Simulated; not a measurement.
Reactions of C4H9Cl (`CC(C)CCl`).

Gas-phase electronic energies from the program, PBE0-D4/def2-TZVP geometries. CCSD(T)/CBS adds triple-zeta CCSD(T) − MP2 to the extrapolated MP2 energy (def2 sets, frozen cores). This one scheme is used for every species. One conformer a species, not always the lowest.

Question: Order these by ΔE at CCSD(T)/CBS, lowest first. (Best estimate.)
A. `CC(C)CCl` + `O[Si](Cl)(Cl)Cl` → `CO[Si](Cl)(Cl)Cl` + `CCCCl`
B. `CC(C)CCl` + `Cc1cccnc1` → `Cc1cncc(C)c1` + `CCCCl`
C. `CC(C)CCl` + `O[SiH](F)F` → `O[Si](F)(F)CCl` + `CCC`
D. `CC(C)CCl` + `C=N[SiH2]N` → `C=N[SiH2]NC` + `CCCCl`
E. `CC(C)CCl` + NH₃ → `CC(C)CN` + HCl
F. `CC(C)CCl` + H–F → `FCCl` + `CCC`
G. `CC(C)CCl` + `CN[SiH2]Cl` → `CC(C)N(C)[SiH2]Cl` + `CCl`

Answer: C (-0.19 eV), B (-0.03 eV), E (+0.22 eV), G (+0.31 eV), D (+0.49 eV), A (+0.59 eV), F (+0.68 eV).

Largest T1 diagnostic: 0.012, for `C=N[SiH2]N`.

Wall times of runs on species here: PBE0-D4/def2-TZVP vibrational analysis (16 runs), 1.2 s to 5 min each. They ran on 2 to 4 threads of various AMD EPYC, Arm Neoverse and Intel Xeon processors (where recorded), plus one NVIDIA H100 GPU for one of the runs. Some shared hosts and GPUs; development build.
